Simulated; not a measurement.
The gradient vanishes at this geometry of CH4GaN (point group Cs), reached from a start meant as open-chain HN=CH–GaH2. During the relaxation Ga bent towards N, closing a three-membered C–N–Ga ring.

```xyz
7

H      1.9942     0.8195    -0.1889
N      0.9893     0.5919    -0.1116
C      0.6409    -0.6349     0.0269
Ga    -1.2315     0.0175     0.0656
H      1.3473    -1.4838     0.0711
H     -1.7941     0.4808     1.4573
H     -1.9462     0.2089    -1.3203
```
Charge 0, spin multiplicity 1.

Problem. A frequency calculation with PBE/def2-TZVP, restricted as run follows. What does it show?

Solution. Minimum. Modes (cm⁻¹): 98, 272, 424, 539, 578, 581 (the lowest ones). The intended structure (SMILES [H]/N=[CH]/[GaH2]) lies 0.41 kcal/mol higher at this level.
